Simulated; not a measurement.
Results of a calculation; reference values are marked as such.
All-electron atom: Ra4+ in [Hg] 6p4.

Code: a radial shooting solver on a logarithmic mesh with Libxc functionals. Model: Dirac Kohn-Sham, PBE, spin-unpolarised, spherical densities, point nucleus; open shells are shared between the two j in proportion to 2j + 1.

Energy parts (hartree):
part                       energy
total                 -25046.7979
kinetic                30047.3411
electron-nucleus      -63986.8496
Hartree                 9333.2482
exchange-correlation    -440.5375

Orbitals (lengths in bohr, moments of r in powers of bohr):
| orbital | occ. | eigenvalue (hartree) | <r^2> |
|---|---|---|---|
| 1s1/2 | 2 | -3824.189 | 0.0002958 |
| 2s1/2 | 2 | -703.1754 | 0.004392 |
| 2p1/2 | 2 | -676.9460 | 0.003055 |
| 2p3/2 | 4 | -563.8787 | 0.004227 |
| 3s1/2 | 2 | -175.4276 | 0.02841 |
| 3p1/2 | 2 | -163.5599 | 0.02565 |
| 3p3/2 | 4 | -137.8206 | 0.03185 |
| 3d3/2 | 4 | -118.7895 | 0.02405 |
| 3d5/2 | 6 | -113.4551 | 0.02571 |
| 4s1/2 | 2 | -44.07598 | 0.1334 |
| 4p1/2 | 2 | -38.81147 | 0.1340 |
| 4p3/2 | 4 | -32.25850 | 0.1628 |
| 4d3/2 | 4 | -23.80465 | 0.1647 |
| 4d5/2 | 6 | -22.58800 | 0.1741 |
| 4f5/2 | 6 | -11.52341 | 0.1748 |
| 4f7/2 | 8 | -11.22086 | 0.1798 |
| 5s1/2 | 2 | -10.24633 | 0.5990 |
| 5p1/2 | 2 | -8.29052 | 0.6619 |
| 5p3/2 | 4 | -6.85087 | 0.8080 |
| 5d3/2 | 4 | -4.01522 | 1.080 |
| 5d5/2 | 6 | -3.80939 | 1.147 |
| 6s1/2 | 2 | -2.56676 | 2.935 |
| 6p1/2 | 1.33333 | -2.01518 | 3.633 |
| 6p3/2 | 2.66667 | -1.76775 | 4.424 |

The highest occupied level is 6p3/2 at -48.103 eV. The density falls to 0.001 e/bohr^3 at r = 3.56 bohr.

Run time: the calculation behind this needed 0.25 s of wall time on one thread (processor not recorded).
